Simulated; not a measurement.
The numbers below are computed, except where a source is named.
The phosphorus ion P2+, 13 electrons, occupied as [Ne] 3s2 3p1 (the NIST ground configuration).

Code: a radial shooting solver on a logarithmic mesh with Libxc functionals. Model: Dirac Kohn-Sham, PW91, spin-unpolarised, spherical densities, finite nucleus; open shells fill j = l - 1/2 first; Fermi nuclear charge, rms radius 3.1889 fm.

Energy parts (eV):
| part | energy |
|---|---|
| total | -9278.697 |
| kinetic | 9313.722 |
| electron-nucleus | -21840.909 |
| Hartree | 3861.859 |
| exchange-correlation | -613.369 |

Orbitals (lengths in bohr, moments of r in powers of bohr; r(max) is where P^2 peaks; r(90%) holds 90 % of the orbital's charge):
orbital  occ.  eigenvalue (eV)  r(90%)   r(max)   <1/r>     <r>
1s1/2       2        -2109.084   0.185  0.06764   14.65  0.1036
2s1/2       2        -197.5840   0.816   0.4186   2.828  0.5191
2p1/2       2        -148.8757   0.807   0.3523   2.727  0.4826
2p3/2       4        -147.9533   0.811   0.3540   2.711  0.4848
3s1/2       2         -34.0143    2.60    1.512  0.7870   1.742
3p1/2       1         -24.3872    2.99    1.670  0.6845   1.967
3p3/2       0         -24.3075    3.00    1.675  0.6822   1.973

The highest occupied level is 3p1/2 at -24.387 eV. The density falls to 0.001 e/bohr^3 at r = 3.46 bohr. For comparison, the ionisation energy in NIST's Atomic Spectra Database is 30.203 eV (measured). In exact Kohn-Sham theory the highest level is minus the ionisation energy, but local and semilocal functionals leave it too shallow, through self-interaction and a potential that decays too fast; potentials with the right tail come closer. The electron density at the nucleus is 2392 e/bohr^3.

Beside tabulated values, note that spin-unpolarised runs miss the spin-polarisation part of the exchange energy of open shells.

The calculation behind this took 0.09 s of wall time on one thread (processor not recorded).
